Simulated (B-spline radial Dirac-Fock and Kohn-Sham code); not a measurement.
Photoemission from Rf⁴⁺ at 9160 eV, detector at θ = 90°, φ = 0°

System: rutherfordium as Rf⁴⁺ in the configuration [Rn] 5f14 (predicted ground configuration). The computed values come from a radial B-spline solver: Dirac-Hartree-Slater photoionisation with a Latter tail; cross sections with all multipoles, angular parameters from the dipole term and its interference with E2. Thresholds are orbital energies of the model. For linearly polarised light dσ/dΩ = σ/(4π) [1 + β P₂(cos θ) + (δ + γ cos²θ) sin θ cos φ], with θ from the polarisation vector and φ the angle between the beam and the projection of the electron momentum on the plane normal to the polarisation. The dipole factor is 1 + βP₂ and the non-dipole term is the rest of the bracket. Open shells are filled statistically over j.

| subshell | threshold (eV) | σ (kb) | β | γ | δ | dipole factor | non-dipole term | dσ/dΩ (kb/sr) |
| --- | --- | --- | --- | --- | --- | --- | --- | --- |
| 3s | 8202.2 | 6.08 | 1.46 | 1.94 | 0.004 | 0.268 | +0.004 | 0.131 |
| 3p1/2 | 7780.0 | 9.20 | 1.21 | 0.78 | 0.081 | 0.397 | +0.081 | 0.349 |
| 3p3/2 | 6050.9 | 23.7 | 1.39 | -0.03 | 0.019 | 0.305 | +0.019 | 0.611 |
| 3d3/2 | 5377.8 | 26.5 | 1.18 | 0.04 | 0.111 | 0.410 | +0.111 | 1.10 |
| 3d5/2 | 5055.3 | 33.4 | 1.24 | 0.29 | 0.097 | 0.379 | +0.097 | 1.26 |
| 4s | 2278.7 | 2.23 | 1.60 | 0.47 | -0.012 | 0.200 | -0.012 | 0.0334 |
| 4p1/2 | 2076.1 | 3.03 | 1.67 | 0.04 | -0.020 | 0.164 | -0.020 | 0.0348 |
| 4p3/2 | 1596.0 | 6.56 | 1.68 | -0.02 | 0.022 | 0.161 | +0.022 | 0.0955 |
| 4d3/2 | 1274.5 | 5.60 | 1.43 | 0.59 | 0.102 | 0.285 | +0.102 | 0.172 |
| 4d5/2 | 1190.9 | 7.09 | 1.33 | 0.77 | 0.094 | 0.334 | +0.094 | 0.241 |
| 4f5/2 | 766.0 | 1.69 | 0.97 | 1.39 | 0.298 | 0.516 | +0.298 | 0.110 |
| 4f7/2 | 742.1 | 2.01 | 0.92 | 1.43 | 0.307 | 0.542 | +0.307 | 0.136 |
| 5s | 576.5 | 0.685 | 1.63 | 0.29 | -0.013 | 0.187 | -0.013 | 0.00949 |
| 5p1/2 | 489.5 | 0.868 | 1.71 | 0.02 | -0.019 | 0.144 | -0.019 | 0.00857 |
| 5p3/2 | 360.0 | 1.75 | 1.72 | 0.02 | 0.023 | 0.140 | +0.023 | 0.0227 |
| 5d3/2 | 231.8 | 1.25 | 1.47 | 0.69 | 0.096 | 0.267 | +0.096 | 0.0362 |
| 5d5/2 | 212.7 | 1.56 | 1.34 | 0.85 | 0.092 | 0.332 | +0.092 | 0.0524 |
| 5f5/2 | 67.50 | 0.256 | 0.96 | 1.41 | 0.289 | 0.520 | +0.289 | 0.0165 |
| 5f7/2 | 64.24 | 0.297 | 0.91 | 1.44 | 0.299 | 0.547 | +0.299 | 0.0200 |
| 6s | 123.7 | 0.148 | 1.63 | 0.25 | -0.013 | 0.184 | -0.013 | 0.00202 |
| 6p1/2 | 95.77 | 0.162 | 1.72 | 0.03 | -0.019 | 0.139 | -0.019 | 0.00155 |
| 6p3/2 | 73.17 | 0.287 | 1.73 | 0.04 | 0.024 | 0.135 | +0.024 | 0.00363 |
